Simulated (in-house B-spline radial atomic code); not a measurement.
## Binding energies in Fr⁷⁷⁺

NIST's tabulated ground configuration is [He] 2s2 2p6; each binding energy is the energy of the ion with one electron taken from that subshell, relaxed, less that of the parent. All numbers are computed (Dirac-Hartree-Fock, average of configuration; Fermi nucleus of rms radius 5.6951 fm) with a B-spline radial code for spherical atoms, not measured. Energies include first-order Breit, QED and recoil terms.

| subshell | X-ray name | binding energy (eV) | -ε (eV) | relaxation (eV) |
| --- | --- | --- | --- | --- |
| 1s | K | 108952 | 109566.9 | 26.6 |
| 2s | L1 | 25931.4 | 26014.0 | 3.0 |
| 2p1/2 | L2 | 25308.6 | 25391.5 | 5.1 |
| 2p3/2 | L3 | 22331 | 22378.4 | 3.1 |

Relaxation = -ε minus the binding energy without Breit, QED and recoil terms.

Emission lines follow as differences of binding energies, with λ = 12398.42 eV·Å / E:

| line | holes | energy (eV) | wavelength (Å) |
| --- | --- | --- | --- |
| K-L3 | 1s → 2p3/2 | 86621.3 | 0.14313 |
| K-L2 | 1s → 2p1/2 | 83643.7 | 0.14823 |

(1) What screening constant σ does Moseley's law, E = (3/4)·13.6057 eV·(Z - σ)², need for K-L3?

Moseley's non-relativistic formula needs a falling, then negative, screening constant for heavy elements, because relativity binds the 1s electron more strongly than the formula allows.

(2) What does it cost to remove both a 2p3/2 and a 2p1/2 electron?

(3) What does it cost to remove two 2s electrons?

(4) What does it cost to remove both a 2s and a 2p1/2 electron?

Results:

(1) σ = -5.13.

(2) 48073 eV, which is 433.2 eV more than the two single binding energies together.

(3) 52271 eV, which is 408.7 eV more than the two single binding energies together.

(4) 51642 eV, which is 401.6 eV more than the two single binding energies together.

Cost: 10 timed runs behind this needed 0.16 to 0.23 s of wall time each (median 0.18 s), on one thread (processor not recorded).
